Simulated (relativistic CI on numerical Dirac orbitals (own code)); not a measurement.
## Bh5+ (6d2) in a crystal field

Calculated by Dirac-Coulomb-Breit CI, separate exchange-only KLI orbitals for each configuration, model QED (radiative potential, 1s self-energy scaled to tabulated hydrogen-like ionisation energies), valence Slater integrals scaled by 0.8, one configuration in a parametric crystal field (own radial code).

Field parameters in Wybourne normalisation: Oh B⁴₀ = 21Dq, B⁴₄ = √(5/14) B⁴₀. The field is a parameter set, without covalency.

S and J are read from ⟨S²⟩ = S(S + 1) and ⟨J²⟩ = J(J + 1) of each level; they are not fictitious spins.

Oh, 10Dq = 11150 cm⁻¹, the lowest 16 levels:

```
E (cm⁻¹)  Degeneracy  Irrep     S     J
     0.0           2      E  0.92  2.12
    1109           3     T2  0.88  2.17
   13390           1     A1  0.84  1.98
   14037           3     T1  0.99  3.08
   16890           3     T2  0.84  3.15
   20210           1     A2  1.00  3.00
   20911           2      E  0.48  2.71
   24679           3     T2  0.70  2.55
   25082           3     T1  0.89  3.39
   25448           1     A1  0.93  3.32
   26448           2      E  0.87  3.61
   28811           3     T2  0.54  3.46
   29150           3     T1  0.91  2.18
   37409           1     A1  0.30  3.62
   39100           2      E  0.80  3.31
   40514           3     T1  0.41  3.96
```

Oh, 10Dq = 37950 cm⁻¹, the lowest 16 levels:

```
E (cm⁻¹)  Degeneracy  Irrep     S     J
     0.0           2      E  0.92  2.45
     718           3     T2  0.91  2.50
   10504           1     A1  0.85  2.98
   11315           3     T1  0.99  3.18
   17535           3     T2  0.30  3.27
   18428           2      E  0.26  3.05
   33243           1     A1  0.48  3.14
   41960           1     A2  1.00  3.00
   43571           3     T2  0.96  2.84
   45482           3     T1  0.95  3.20
   46065           2      E  0.96  3.29
   49899           1     A1  0.88  2.08
   50846           3     T1  0.89  2.41
   50982           3     T2  0.58  2.91
   58574           2      E  0.97  2.89
   61341           3     T1  0.36  3.89
```

Oh, 10Dq = 29000 cm⁻¹, the lowest 10 levels:

```tsv
E (cm⁻¹)	Degeneracy	Irrep	S	J
0.0	2	E	0.92	2.37
876	3	T2	0.90	2.44
11186	1	A1	0.84	2.85
11968	3	T1	0.99	3.16
17746	3	T2	0.38	3.26
19022	2	E	0.30	2.99
32681	1	A1	0.65	3.19
34026	1	A2	1.00	3.00
35987	3	T2	0.93	2.80
37728	3	T1	0.94	3.22
```

The free-ion ground term has S = 1. Every field shown keeps that spin.

Levels of this model without a field, named by their leading LS term (the scale mimics covalency, so terms lie below those of the real free ion): 3F_2 0, 3P_0 13776, 3F_3 14620, 3P_2 21918, 3F_4 22617, 3P_1 24032, 1G_4 36301, 3P_2 39837 cm⁻¹.
